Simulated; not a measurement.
# Energy profile

The step: CH₆OSi ([CH3][SiH2][OH]) + HCl → CH₅ClSi ([CH3][SiH2][Cl]) + H₂O; bonds formed: Si1–Cl7, O2–H6; bonds broken: Si1–O2, H6–Cl7 (atoms numbered as in the saddle structure below).

Si1  (-0.348, 0.356, -0.565)
O2  (1.221, 0.675, 0.506)
H3  (-0.464, -0.376, -1.851)
H4  (-1.337, 1.411, -0.267)
C5  (-0.780, -1.045, 0.635)
H6  (1.777, 1.216, -0.115)
Cl7  (0.962, 1.906, -1.806)
H8  (1.674, -0.093, 0.874)
H9  (-0.819, -0.737, 1.684)
H10  (-0.110, -1.908, 0.549)
H11  (-1.776, -1.404, 0.358)
(Å)

Electronic energies by CCSD(T) at an estimated basis limit (MP2 extrapolated from triple and quadruple zeta, plus CCSD(T) − MP2 in triple zeta), on PBE0-D4/def2-TZVP structures; CH7ClOSi, singlet; no counterpoise correction. Computed with an electronic-structure code (basis: def2-TZVPP and def2-QZVPP); correlated methods freeze the cores. Extrapolation: Hartree–Fock as exp(−7.88 √X), correlation as X^−2.97.

(1) Give the profile in kcal/mol, counted from the separated reactants. (Judge from chemistry; the value comes from the calculation.)

No T1 diagnostic of these runs exceeds 0.011.

## Answers

(1) The calculation gives:
```
                                                                                                                  point  kcal/mol
 separated: CH6OSi (linked as [CH3][SiH2][OH]; Si1, O2, H3, H4, C5, H8, H9, H10, H11; singlet) + HCl (H6, Cl7; singlet)      0.00
                                                                                                        start structure     -5.66
                                                                                                                 saddle     20.20
                                                                                                          end structure     -6.33
separated: CH5ClSi (linked as [CH3][SiH2][Cl]; Si1, H3, H4, C5, Cl7, H9, H10, H11; singlet) + H2O (O2, H6, H8; singlet)     -2.73
```

Hydrogen chloride, the by-product of chloride precursors, can attack films and sites by steps of this kind.

For scale, one of the runs: CCSD(T)/def2-TZVPP, 244 basis functions, launched by `dft run in.yaml --threads 4 --pin off --events-out ev --progress --plain --max-ram 9574MiB`. Hardware: 4 CPU threads of an Arm Neoverse V1, shared host. Wall time 2.1 min; peak host memory 4.7 GiB.
